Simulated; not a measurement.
The same ligand exchange along the group Mg, Zn, Cd.

Program: an electronic-structure code. Geometries: PBE0-D4/def2-TZVP. ΔE: electronic, gas phase. CCSD(T)/CBS adds triple-zeta CCSD(T) − MP2 to the extrapolated MP2 energy (def2 sets, frozen cores). This one scheme is used for every species. DFT in def2-TZVPP. def2 core potentials past Kr. For Cd, Mg outer-core shells are correlated without core-valence functions, which leaves a few kJ/mol of doubt a bond. Scalar relativity is left out up to krypton. One conformer a species, not always the lowest.

```json
{"reaction": "`[Cl][Mg][Cl]` + CH₃OH → `C[O][Mg][Cl]` + HCl", "HF/CBS(def2) (kJ/mol)": "93", "PBE0-D4 (kJ/mol)": "85", "CCSD(T)/CBS(def2) (kJ/mol)": "77"}
{"reaction": "`[Cl][Zn][Cl]` + CH₃OH → `C[O][Zn][Cl]` + HCl", "HF/CBS(def2) (kJ/mol)": "124", "PBE0-D4 (kJ/mol)": "107", "CCSD(T)/CBS(def2) (kJ/mol)": "104"}
{"reaction": "`[Cl][Cd][Cl]` + CH₃OH → `C[O][Cd][Cl]` + HCl", "HF/CBS(def2) (kJ/mol)": "150", "PBE0-D4 (kJ/mol)": "126", "CCSD(T)/CBS(def2) (kJ/mol)": "124"}
```

Largest T1 diagnostic: 0.016, for `C[O][Cd][Cl]`.

Wall-clock times of runs on species here: PBE0-D4/def2-TZVP vibrational analysis (8 runs), 1.5 s to 1.8 min each. They ran on 2 to 4 threads of various AMD EPYC, Arm Neoverse and Intel Xeon processors (where recorded). Some shared hosts; development build.
